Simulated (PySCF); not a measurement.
C6H10P2.
SMILES with atom numbers: `[CH:1]#[C:2][CH2:3][P:4]([PH2:5])[CH:6]1[CH2:7][CH2:8]1`

Geometry (GFN2-xTB, Å), atoms numbered from 1 in this order:
```
atom  x, y, z in Å
C1     3.877   -0.403   -0.105
C2     2.734   -0.408   -0.462
C3     1.346   -0.397   -0.848
P4     0.245   -0.146    0.654
P5     0.737    1.941    1.006
C6    -1.318    0.139   -0.276
C7    -2.194   -1.046   -0.567
C8    -2.618   -0.043    0.453
H9     4.886   -0.408    0.183
H10    1.075   -1.358   -1.296
H11    1.162    0.403   -1.573
H12    0.012    1.982    2.195
H13    1.920    1.623    1.667
H14   -1.275    0.925   -1.025
H15   -2.714   -1.074   -1.513
H16   -1.871   -2.016   -0.217
H17   -3.431    0.628    0.219
H18   -2.581   -0.333    1.493
```

Definitions: NICS(0) = −σiso at the ring centroid; NICS(1) = −σiso and NICS(1)zz = −σzz at ±1 Å along the ring normal z. Level: GIAO PBE0/pcSseg-1 (PySCF, non-relativistic, gas phase) on the GFN2-xTB geometry, one conformer.

Ring bond lengths (Å), with Mayer bond orders in brackets: C6–C7 1.502 (0.94), C7–C8 1.492 (0.99), C8–C6 1.501 (0.94).

Give the NICS values of each ring in ppm.

```tsv
ring	type	NICS(0)	NICS(1), two faces	NICS(1)zz, two faces	rms pucker (Å)	centre to ring atoms, mean (Å)
C6–C7–C8	3-membered carbocycle; formal bonds all single	-44.6	-8.8 / -8.9	-24.1 / -21.9	0.00	0.87
```

What do they say, and how far can they be read as aromaticity?

- C6–C7–C8: mean NICS(1)zz -23.0 ppm, shielded. C6, C7, C8 have four or more neighbours, and the NICS criterion for π rings isn't applied. NICS(0) lies 36 ppm below the mean NICS(1).

Give the inner angles of the rings and the Hirshfeld charges of the ring atoms.

- C6–C7–C8: C6 59.6° (-0.094 e), C7 60.2° (-0.089 e), C8 60.2° (-0.090 e); sum 180.0° against 180° for a flat convex ring.

Cost: the PBE0/pcSseg-1 NMR shielding run behind this (18 atoms in its input) took 1.7 min on one thread (processor not recorded).
